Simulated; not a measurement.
Reaction (atomization): `[AlH2][O]CCCl` → Al• + 2 C• + Cl• + 6 H• + O•

Gas-phase electronic energies from the program, PBE0-D4/def2-TZVP geometries. CCSD(T)/CBS is the MP2 limit (def2-TZVPP, def2-QZVPP) plus CCSD(T) − MP2 in def2-TZVPP, frozen cores. This one scheme is used for every species, atoms too. Functionals use def2-TZVPP. B3LYP here is the variant with VWN-RPA as its local correlation; programs differ in this. Open shells (•) are unrestricted, without spin–orbit coupling. Spin–orbit coupling would lower the free atoms: a little for Al, C, Cl, O. One conformer a species, not always the lowest.

CCSD(T)/CBS gives +3867.1 kJ/mol.

Another level gave +3807.1 kJ/mol. Which?
A. ωB97X-V/def2-TZVPP
B. r2SCAN0/def2-TZVPP
C. B3LYP/def2-TZVPP
D. LDA (SPW92)/def2-TZVPP

B. r2SCAN0 3807.1, ωB97X-V 3872.6, B3LYP 3813.5, LDA (SPW92) 4405.5 kJ/mol.

What do rigid-rotor, harmonic-oscillator terms from PBE0-D4/def2-TZVP frequencies (298.15 K, 1 bar) make of the CCSD(T)/CBS value? (An estimate is asked.)

The calculation gave: ΔZPE = -198.2 kJ/mol, ΔH = +3715.4 kJ/mol, ΔS = 1138 J/(mol·K), ΔG = +3376.0 kJ/mol. Open shells count their whole term as degenerate. Modes under 50 cm⁻¹ make the entropy rough.

Largest T1 diagnostic among the species: 0.018.

In def2-TZVPP, CCSD(T) changes the Hartree–Fock value by +935.1 kJ/mol (the triples alone add +55.0 kJ/mol) and MP2 changes it by +1000.9 kJ/mol; breaking electron pairs costs correlation energy, which Hartree–Fock lacks. From PBE to PBE0 (25 % exact exchange), in def2-TZVPP and without D4, ΔE moves by −58.1 kJ/mol: exact exchange takes away binding that semilocal exchange gives to molecules. At CCSD(T), def2-SVP lies −204.4 kJ/mol from the extrapolated value and def2-TZVPP −100.8 kJ/mol: correlation converges slowly with the basis, and small sets miss more of it in the bonded molecule than in its fragments.

For atomizations the MP2-based limit and the directly extrapolated one differ by several kJ/mol either way, and by 10 to 25 for some Ge, Se and Sn compounds, so smaller differences from it don't rank the levels.

Wall times of runs on species here (11 atoms): PBE0-D4/def2-TZVPP single point, 4.4 s; CCSD(T)/def2-SVP single point, 5.5 s; wB97X-V/def2-TZVPP single point, 9.5 s; PBE0-D4/def2-TZVP relaxation, 54 s; PBE0-D4/def2-TZVP vibrational analysis, 3.1 min; CCSD(T)/def2-TZVPP single point, 3.2 min. They ran on 4 threads of Arm Neoverse V1. The hosts were shared, and the program was a development build.
